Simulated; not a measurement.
Reactions of AlClH$_{3}$N (`[NH2][AlH][Cl]`).

Computed with an electronic-structure code on PBE0-D4/def2-TZVP structures; ΔE is electronic, products minus reactants. CCSD(T)/CBS adds triple-zeta CCSD(T) − MP2 to the extrapolated MP2 energy (def2 sets, frozen cores). This one scheme is used for every species, atoms too. Functionals use def2-TZVPP. B3LYP here is the variant with VWN-RPA as its local correlation; programs differ in this. Open shells (•) are unrestricted, without spin–orbit coupling. For Br, Ge outer-core shells are correlated without core-valence functions, so the limit isn't a true one: a few kJ/mol of doubt a bond, and 10 to 20 or more in all where bonds break to atoms. Scalar relativity is left out up to krypton. Each species was taken in one conformer, which may not be the lowest. Close contacts that the SMILES don't draw, and that count in the energies: H···Al 1.99 Å in `B[NH][AlH][Cl]`.

```json
{"reaction": "`[NH2][AlH][Cl]` + `CS[SiH2]O[SiH3]` → `C[S][AlH][Cl]` + `N[SiH2]O[SiH3]`", "HF/CBS(def2) (kcal/mol)": "-4.3", "B2PLYP (kcal/mol)": "-2.4", "ωB97M-V (kcal/mol)": "-1.8", "B3LYP-D4 (kcal/mol)": "-1.3", "CCSD(T)/CBS(def2) (kcal/mol)": "-1.8"}
{"reaction": "`[NH2][AlH][Cl]` + `OBS` → `SB[O][AlH][Cl]` + NH₃", "HF/CBS(def2) (kcal/mol)": "-13.5", "B2PLYP (kcal/mol)": "-11.5", "ωB97M-V (kcal/mol)": "-10.8", "B3LYP-D4 (kcal/mol)": "-11.9", "CCSD(T)/CBS(def2) (kcal/mol)": "-11.5"}
{"reaction": "`[NH2][AlH][Cl]` + `B[NH][AlH][O]C` → `B[NH][AlH][Cl]` + `C[O][AlH][NH2]`", "HF/CBS(def2) (kcal/mol)": "0.8", "B2PLYP (kcal/mol)": "0.9", "ωB97M-V (kcal/mol)": "1.0", "B3LYP-D4 (kcal/mol)": "1.2", "CCSD(T)/CBS(def2) (kcal/mol)": "0.8"}
{"reaction": "`[NH2][AlH][Cl]` + CH₃NH₂ → `C[NH][AlH][NH2]` + HCl", "HF/CBS(def2) (kcal/mol)": "23.0", "B2PLYP (kcal/mol)": "20.3", "ωB97M-V (kcal/mol)": "20.3", "B3LYP-D4 (kcal/mol)": "19.5", "CCSD(T)/CBS(def2) (kcal/mol)": "19.9"}
{"reaction": "`[NH2][AlH][Cl]` + H• → `[NH2][Al][Cl]`• + H₂", "HF/CBS(def2) (kcal/mol)": "-14.4", "B2PLYP (kcal/mol)": "-20.2", "ωB97M-V (kcal/mol)": "-17.2", "B3LYP-D4 (kcal/mol)": "-21.9", "CCSD(T)/CBS(def2) (kcal/mol)": "-19.7"}
{"reaction": "`[NH2][AlH][Cl]` + `B[CH]([GeH3])Br` → `[NH2][Al]([Cl])[Br]` + `B[CH2][GeH3]`", "HF/CBS(def2) (kcal/mol)": "-56.9", "B2PLYP (kcal/mol)": "-53.1", "ωB97M-V (kcal/mol)": "-52.8", "B3LYP-D4 (kcal/mol)": "-52.0", "CCSD(T)/CBS(def2) (kcal/mol)": "-53.0"}
{"reaction": "`[NH2][AlH][Cl]` + CH₃OH → `C[O][AlH][NH2]` + HCl", "HF/CBS(def2) (kcal/mol)": "9.6", "B2PLYP (kcal/mol)": "8.2", "ωB97M-V (kcal/mol)": "8.9", "B3LYP-D4 (kcal/mol)": "7.9", "CCSD(T)/CBS(def2) (kcal/mol)": "8.9"}
{"reaction": "`[NH2][AlH][Cl]` + `BN` → `B[NH][AlH][Cl]` + NH₃", "HF/CBS(def2) (kcal/mol)": "10.1", "B2PLYP (kcal/mol)": "7.6", "ωB97M-V (kcal/mol)": "6.1", "B3LYP-D4 (kcal/mol)": "7.5", "CCSD(T)/CBS(def2) (kcal/mol)": "5.2"}
{"reaction": "`[NH2][AlH][Cl]` + `C[SiH](N)O` → `[NH2][Al]([NH2])[Cl]` + `C[SiH2]O`", "HF/CBS(def2) (kcal/mol)": "-4.5", "B2PLYP (kcal/mol)": "-4.4", "ωB97M-V (kcal/mol)": "-3.3", "B3LYP-D4 (kcal/mol)": "-4.1", "CCSD(T)/CBS(def2) (kcal/mol)": "-4.1"}
{"reaction": "`[NH2][AlH][Cl]` → `[NH2][Al][Cl]`• + H•", "HF/CBS(def2) (kcal/mol)": "69.4", "B2PLYP (kcal/mol)": "88.1", "ωB97M-V (kcal/mol)": "91.4", "B3LYP-D4 (kcal/mol)": "88.4", "CCSD(T)/CBS(def2) (kcal/mol)": "90.4"}
```

Largest T1 diagnostic: 0.013, for `OBS`.

Wall times of runs on species here (2 to 13 atoms): PBE0-D4/def2-TZVPP single point (23 runs), 0.05 to 8.5 s each on 2 to 4 threads; B3LYP-D4/def2-TZVPP single point (23 runs), 0.1 to 11 s each on 2 to 4 threads; B97M-V/def2-TZVPP single point (21 runs), 0.15 to 19 s each on 2 to 4 threads; PBE0-D4/def2-TZVP relaxation (23 runs), 0.15 s to 3.6 min each on 2 to 4 threads; CCSD(T)/def2-TZVPP single point (23 runs), 0.1 s to 6.9 min each on 2 to 4 threads, plus one NVIDIA H100 GPU for one of the runs; PBE0-D4/def2-TZVP vibrational analysis (20 runs), 0.15 s to 3.2 min each on 2 to 4 threads. They ran on various AMD EPYC, Arm Neoverse and Intel Xeon processors (where recorded). Some hosts and some GPUs were shared with other jobs. The program was a development build.
